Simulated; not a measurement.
The gradient vanishes at this geometry of [AsH4]+ (point group Td).

```xyz
5

As     0.0000     0.0000     0.0000
H     -0.4333    -0.7506     1.2257
H     -0.4333    -0.7506    -1.2257
H      1.4949     0.1378     0.0000
H     -0.6282     1.3635     0.0000
```
Charge +1, spin multiplicity 1.

Problem. Minimum or saddle, according to PBE/def2-TZVP, restricted?

Solution. Minimum. Modes (cm⁻¹): 829, 829, 829, 986, 986, 2272, 2321, 2321, 2321.
